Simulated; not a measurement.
Bk31+, configuration [Kr] 4d10 4f14 5s2 5p4.

All-electron calculation, scalar-relativistic Kohn-Sham, PBE, spin-polarised, spherical densities, finite nucleus; open shells are filled with parallel spins first (spin-orbit coupling, left out, can overturn this in heavy ions); Fermi nuclear charge, rms radius 5.82 fm (estimated from 0.836 A^(1/3) + 0.57 fm). Program: a radial shooting solver on a logarithmic mesh with Libxc functionals.

Energy parts (hartree):
total: -31627.4830
kinetic: 38116.6168
electron-nucleus: -78617.2455
Hartree: 9356.3963
exchange-correlation: -483.2506

Orbitals (lengths in bohr, moments of r in powers of bohr; r(max) is where P^2 peaks):
orbital  occ.  eigenvalue (hartree)      <r^2>    r(max)
1s up       1             -4887.038  0.0002247  0.007360
1s down     1             -4887.010  0.0002247  0.007360
2s up       1             -960.1215   0.003331   0.04444
2s down     1             -960.1065   0.003331   0.04444
2p up       3             -788.6560   0.003067   0.03857
2p down     3             -788.6335   0.003067   0.03857
3s up       1             -270.9123    0.02131    0.1261
3s down     1             -270.8944    0.02131    0.1261
3p up       3             -223.8435    0.02332    0.1302
3p down     3             -223.8240    0.02332    0.1302
3d up       5             -186.3199    0.01949    0.1066
3d down     5             -186.3009    0.01949    0.1066
4s up       1             -94.46611    0.09609    0.2792
4s down     1             -94.43540    0.09606    0.2792
4p up       3             -78.97111     0.1130    0.3004
4p down     3             -78.93810     0.1129    0.3005
4d up       5             -64.58373     0.1209    0.3021
4d down     5             -64.54628     0.1207    0.3021
4f up       7             -49.87498     0.1126    0.2579
4f down     7             -49.83622     0.1123    0.2579
5s up       1             -43.76150     0.3533    0.5550
5s down     1             -43.58253     0.3527    0.5540
5p up       3             -38.15507     0.4208    0.6067
5p down     1             -37.96462     0.4209    0.6061

The highest occupied level is 5p down at -1033.1 eV. Summed over all electrons, <r^2> = 6.444 bohr^2, which gives a Langevin (diamagnetic) susceptibility term of -5.1 x 10^-6 cm^3/mol. The spin density at the nucleus is -81.68 e/bohr^3 (1s -37.61, 2s 12.71, 3s 14.68, 4s 5.25, 5s -76.71). For comparison, the ionisation energy in NIST's Atomic Spectra Database is 1040 eV (theoretical). In exact Kohn-Sham theory the highest level is minus the ionisation energy, but local and semilocal functionals leave it too shallow, through self-interaction and a potential that decays too fast; potentials with the right tail come closer. Spin moment in Bohr magnetons: 2. The density falls to 0.001 e/bohr^3 at r = 1.37 bohr. The electron density at the nucleus is 1.055e+07 e/bohr^3 (large components only).

Time and hardware: the calculation behind this needed 0.24 s of wall time on one thread (processor not recorded).
